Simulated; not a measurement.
Basis sets compared for trans-Ni(NH3)2(tfac)2 (C₁₀H₁₄F₆N₂NiO₄). The state is a triplet with charge 0. Geometry PBE-D4/def2-SVP. The program on 2 threads of AMD EPYC 7R13 on a shared host and a share (18 GiB) of an NVIDIA H100 80GB HBM3; times are rough, and most runs start from earlier orbitals.

```xyz
37

C    -1.429    0.443    2.555
C    -1.485    1.058    3.941
C    -2.593   -0.212    2.052
C    -2.639   -0.924    0.840
C    -3.949   -1.656    0.476
C     1.428   -0.441   -2.556
C     1.484   -1.057   -3.941
C     2.593    0.211   -2.052
C     2.639    0.923   -0.840
C     3.950    1.654   -0.476
F    -4.919   -1.524    1.413
F    -3.718   -2.977    0.312
F    -4.442   -1.176   -0.688
F     3.720    2.976   -0.312
F     4.920    1.520   -1.411
F     4.442    1.173    0.690
N     1.035   -1.695    0.657
N    -1.035    1.696   -0.657
Ni    0.000    0.001    0.000
O    -0.321    0.544    1.943
O    -1.736   -1.067   -0.040
O     0.321   -0.542   -1.943
O     1.736    1.068    0.040
H     1.914   -1.872    0.152
H     0.445   -2.531    0.554
H     1.268   -1.595    1.654
H    -1.267    1.596   -1.654
H    -0.445    2.532   -0.555
H    -1.914    1.873   -0.153
H    -1.110    2.101    3.896
H    -0.795    0.506    4.613
H    -2.498    1.044    4.382
H    -3.493   -0.217    2.678
H     0.799   -0.500   -4.615
H     1.102   -2.097   -3.898
H     2.499   -1.049   -4.380
H     3.494    0.216   -2.677
```

Single mean-field runs in def2-SVP, def2-TZVP are fitted with def2-universal-jkfit.

Binding counts from free atoms (C triplet, F doublet, N quartet, Ni triplet, O triplet, H doublet) in the same basis, without a counterpoise term.

```json
{"level": "PBE-D4/def2-SVP", "functions": "409", "energy (Eh)": "-2904.5339", "HOMO (eV)": "-4.24", "LUMO (eV)": "-2.23", "binding per atom (eV)": "4.72", "wall time": "9.5 s"}
{"level": "PBE0-D4/def2-SVP", "functions": "409", "energy (Eh)": "-2904.5593", "HOMO (eV)": "-6.44", "LUMO (eV)": "-1.41", "binding per atom (eV)": "4.55", "wall time": "11 s"}
```

Problem. Estimate the rows for PBE-D4/def2-TZVP (with forces), PBE0-D4/def2-TZVP.

Solution. 
```csv
level,functions,energy (Eh),HOMO (eV),LUMO (eV),binding per atom (eV),wall time
PBE-D4/def2-TZVP (with forces),811,-2906.3665,-4.55,-2.59,4.60,64 s
PBE0-D4/def2-TZVP,811,-2906.3743,-6.61,-1.62,4.45,70 s
```
